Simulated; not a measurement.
Species: Ra X. Configuration: [Xe] 4f14 5d10 6s1 (the NIST ground configuration).

Method: Dirac Kohn-Sham, PBE, spin-unpolarised, spherical densities, point nucleus; computed with a radial shooting solver on a logarithmic mesh with Libxc functionals.

Energy parts (hartree):
total: -25031.2488
kinetic: 30029.9360
electron-nucleus: -63726.3789
Hartree: 9103.1699
exchange-correlation: -437.9758

Orbitals (lengths in bohr, moments of r in powers of bohr; r(max) is where P^2 peaks):
| orbital | occ. | eigenvalue (hartree) | r(max) | <r^2> | <1/r> |
|---|---|---|---|---|---|
| 1s1/2 | 2 | -3827.125 | 0.008768 | 0.0002958 | 113.8 |
| 2s1/2 | 2 | -706.0699 | 0.05186 | 0.004392 | 28.49 |
| 2p1/2 | 2 | -679.8473 | 0.03743 | 0.003055 | 28.40 |
| 2p3/2 | 4 | -566.7738 | 0.04586 | 0.004227 | 21.65 |
| 3s1/2 | 2 | -178.3002 | 0.1461 | 0.02841 | 10.40 |
| 3p1/2 | 2 | -166.4343 | 0.1356 | 0.02565 | 10.30 |
| 3p3/2 | 4 | -140.6923 | 0.1525 | 0.03185 | 8.524 |
| 3d3/2 | 4 | -121.6628 | 0.1177 | 0.02404 | 8.426 |
| 3d5/2 | 6 | -116.3276 | 0.1222 | 0.02570 | 8.052 |
| 4s1/2 | 2 | -46.92852 | 0.3263 | 0.1333 | 4.446 |
| 4p1/2 | 2 | -41.66410 | 0.3229 | 0.1339 | 4.333 |
| 4p3/2 | 4 | -35.10694 | 0.3561 | 0.1627 | 3.721 |
| 4d3/2 | 4 | -26.65240 | 0.3449 | 0.1645 | 3.535 |
| 4d5/2 | 6 | -25.43435 | 0.3547 | 0.1739 | 3.404 |
| 4f5/2 | 6 | -14.36880 | 0.3058 | 0.1742 | 3.115 |
| 4f7/2 | 8 | -14.06554 | 0.3101 | 0.1792 | 3.066 |
| 5s1/2 | 2 | -13.03670 | 0.6887 | 0.5951 | 1.935 |
| 5p1/2 | 2 | -11.07354 | 0.7129 | 0.6552 | 1.823 |
| 5p3/2 | 4 | -9.61605 | 0.7846 | 0.7944 | 1.603 |
| 5d3/2 | 4 | -6.74086 | 0.8611 | 1.027 | 1.385 |
| 5d5/2 | 6 | -6.52504 | 0.8849 | 1.084 | 1.341 |
| 6s1/2 | 1 | -4.98051 | 1.435 | 2.504 | 0.8896 |

The highest occupied level is 6s1/2 at -135.53 eV. The density falls to 0.001 e/bohr^3 at r = 2.58 bohr.

The calculation behind this took 0.19 s of wall time on one thread (processor not recorded).
